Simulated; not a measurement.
Correlation energies from several functionals, in hartree. Species: Tl+ [Hg]; Yb [Xe] 4f14 6s2; Hg2+ [Xe] 4f14 5d10. Method: non-relativistic Kohn-Sham, exchange-only B88, spin-polarised, spherical densities, point nucleus; computed with a radial shooting solver on a logarithmic mesh with Libxc functionals. Every spin shell is full or empty, so the densities are truly spherical. Functionals are evaluated on that one density, not self-consistently.

functional      Tl+       Yb     Hg2+
PW92        -8.3924  -7.1073  -8.2411
VWN5        -8.4265  -7.1369  -8.2749
PZ          -8.3996  -7.1109  -8.2476
Wigner      -4.3369  -3.7641  -4.2431
PBE         -4.9416  -4.1245  -4.8550
PBEsol      -5.5300  -4.6328  -5.4289
LYP         -4.3716  -3.7345  -4.2857
P86         -5.5520  -4.6508  -5.4462
PW91        -5.3008  -4.4324  -5.2077
AM05        -7.9101  -6.6740  -7.7694
OP (B88)    -4.2856  -3.6456  -4.2126
TPSS        -4.9400  -4.1251  -4.8526
revTPSS     -4.9817  -4.1653  -4.8912
SCAN        -4.9780  -4.1954  -4.8756
Tao-Mo      -4.8324  -4.0257  -4.7474

Run times: 3 timed runs behind this needed 0.38 to 0.44 s of wall time each, on one thread (processor not recorded).
